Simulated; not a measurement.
Values are calculated unless marked as measured or tabulated.
Isoelectronic series with 19 electrons, all held in the configuration [Ar] 4s1, which need not be the ground one along the series. Level of theory: Dirac Kohn-Sham, PBE, spin-unpolarised, spherical densities, point nucleus (a radial shooting solver on a logarithmic mesh with Libxc functionals). Total energies (hartree) and orbital eigenvalues (hartree):

ion    E (hartree)      4s1/2      3p3/2      3p1/2      3s1/2
K       -602.08996   -0.08522   -0.68805   -0.69785   -1.29871
Co8+   -1369.46696   -4.14730   -8.88414   -8.97339  -10.33223
Br16+  -2468.40075  -12.51583  -24.46277  -24.81339  -26.96341
Tc24+  -3909.30805  -25.12116  -47.28680  -48.25628  -51.23515
Sb32+  -5707.18801  -42.08182  -77.40198  -79.60079  -83.45898
Pr40+   -7882.2590  -63.58876  -114.8999  -119.2905  -124.0949
Ho48+  -10461.4164  -89.90609  -159.9038  -167.9331  -173.7717
Re56+  -13480.5687  -121.3891  -212.5653  -226.3491  -233.3381
Bi64+  -16988.4179  -158.5170  -273.0637  -295.6555  -303.9497
Pa72+  -21052.8830  -201.9483  -341.6051  -377.4063  -387.2175
Es80+  -25772.8043  -252.6204  -418.4200  -473.8465  -485.4746
Bh88+  -31301.4625  -311.9436  -503.7554  -588.4120  -602.3062
Mc96+  -37901.0186  -382.2375  -597.8542  -726.8614  -743.7562

Cost: 13 timed runs behind this needed 0.1 to 0.12 s of wall time each (median 0.11 s), on one thread (processor not recorded).
